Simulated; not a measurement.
The same substitution along the group Cl, Br, I.

Calculated with an electronic-structure code (gas phase, PBE0-D4/def2-TZVP geometries, no zero-point term in ΔE). CCSD(T)/CBS is the MP2 limit (def2-TZVPP, def2-QZVPP) plus CCSD(T) − MP2 in def2-TZVPP, frozen cores. This one scheme is used for every species. DFT in def2-TZVPP. def2 core potentials past Kr. For Br, I, Sn outer-core shells are correlated without core-valence functions, which leaves a few kJ/mol of doubt a bond. Scalar relativity is left out up to krypton. One conformer a species, not always the lowest.

| reaction | PBE0-D4 (kJ/mol) | B2PLYP (kJ/mol) |
| --- | --- | --- |
| `C=C[SiH2]Cl` + `[OH][SnH3]` → `C=C[O][SnH3]` + `[SiH3]Cl` | 48 | 51 |
| `C=C[SiH2]Br` + `[OH][SnH3]` → `C=C[O][SnH3]` + `[SiH3]Br` | 48 | 51 |
| `C=C[SiH2]I` + `[OH][SnH3]` → `C=C[O][SnH3]` + `[SiH3]I` | 48 | 50 |

(1) Give the CCSD(T)/CBS values in the same order. (Estimate.)

Largest T1 diagnostic: 0.015, for `C=C[O][SnH3]`.

Answers

(1) The calculation gave: 56, 57, 57 kJ/mol.

Wall-clock times of runs on species here: CCSD(T)/def2-QZVPP single point (3 runs), 24 s to 1.9 min each. They ran on 2 to 4 threads of Arm Neoverse V1 (where recorded). Some shared hosts; development build.
